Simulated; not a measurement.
NiCp(allyl) (C₈H₁₀Ni), relaxed as a singlet with RKS PBE0-D4/def2-SVP, starting from the GFN2-xTB geometry. Force threshold 0.02 eV/Å.

Start:

```tsv
atom	x (Å)	y (Å)	z (Å)
Ni1	-0.0910	-0.1234	0.1590
C2	1.2840	1.4016	-0.1163
C3	0.1540	1.7488	-0.9520
C4	-0.0303	0.7221	-1.8660
C5	0.9720	-0.2858	-1.6046
C6	1.8490	0.2039	-0.6061
H7	1.7563	2.0813	0.5788
H8	-0.3669	2.6924	-0.9255
H9	-0.7275	0.7044	-2.6881
H10	1.1696	-1.1284	-2.2525
H11	2.7905	-0.2303	-0.3114
C12	-0.9869	-1.8676	0.4886
C13	-1.5814	-0.8170	1.2157
C14	-0.7405	-0.0391	2.0369
H15	-0.1837	-2.4440	0.9545
H16	-1.5906	-2.4263	-0.2188
H17	-2.5963	-0.4933	0.9941
H18	0.0723	-0.5306	2.5771
H19	-1.1528	0.8313	2.5367
```

**Question.** Estimate the energy that the relaxation releases and the steps that it takes.

**Answer.** 4.1 kcal/mol, in 5 steps; 52 s on 4 threads of Arm Neoverse N1 on a shared host. No frequencies were taken in this run, so the end may be a saddle point.

**Question.** Does the start keep its bonding?

**Answer.** By distances, no bond broke or formed. The bond that changes most is Ni1–C3, from 2.19 to 2.16 Å (atoms count from 1).

**Question.** Predict the relaxed structure.

**Answer.** 
```xyz
19

Ni   -0.0804   -0.1073    0.1395
C     1.2918    1.4201   -0.1337
C     0.1480    1.7482   -0.9428
C    -0.0362    0.7093   -1.8666
C     0.9858   -0.2729   -1.6280
C     1.8599    0.2116   -0.6161
H     1.6892    2.0358    0.6724
H    -0.4750    2.6341   -0.8283
H    -0.8309    0.6307   -2.6068
H     1.1079   -1.2016   -2.1841
H     2.7517   -0.2840   -0.2373
C    -0.9481   -1.8515    0.4687
C    -1.5516   -0.7879    1.1806
C    -0.6969   -0.0299    2.0154
H    -0.1878   -2.4743    0.9552
H    -1.5058   -2.3455   -0.3324
H    -2.5454   -0.4168    0.9049
H     0.0800   -0.5323    2.6042
H    -1.0560    0.9143    2.4353
```
Bond lengths: 8 × C–Ni 1.93 to 2.17 Å; 7 × C–C 1.40 to 1.44 Å; 10 × C–H 1.09 to 1.10 Å.
